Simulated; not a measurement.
All-electron atom: C4+ in [He]. All-electron calculation, scalar-relativistic Kohn-Sham, LDA (Slater exchange, VWN5 correlation), spin-polarised, spherical densities, point nucleus. Program: a radial shooting solver on a logarithmic mesh with Libxc functionals.

Radial electron density D(r) = 4 pi r^2 rho(r):

r (bohr),D(r) (e/bohr)
0.01804,0.4022
0.01954,0.4636
0.021,0.5260
0.02275,0.6044
0.02465,0.6933
0.02649,0.7832
0.02869,0.8951
0.03108,1.021
0.0334,1.146
0.03618,1.301
0.03889,1.455
0.04212,1.643
0.04563,1.849
0.04904,2.050
0.05312,2.292
0.05709,2.525
0.06185,2.800
0.067,3.092
0.072,3.366
0.07799,3.680
0.08449,4.000
0.0908,4.289
0.09836,4.606
0.1057,4.881
0.1145,5.168
0.124,5.427
0.1333,5.629
0.1444,5.809
0.1564,5.933
0.1681,5.991
0.1821,5.988
0.1957,5.920
0.212,5.771
0.2297,5.544
0.2468,5.276
0.2674,4.913
0.2873,4.537
0.3113,4.076
0.3372,3.586
0.3624,3.134
0.3925,2.636
0.4252,2.160
0.457,1.762
0.495,1.365
0.532,1.054
0.5763,0.7651
0.6243,0.5343
0.6709,0.3734
0.7268,0.2403
0.7873,0.1474
0.8461,0.09076
0.9166,0.05023
0.985,0.02800
1.067,0.01375

D(r) has 1 maximum, at r = 0.175 bohr.

Time and hardware: the calculation behind this took 0.04 s of wall time on one thread (processor not recorded).
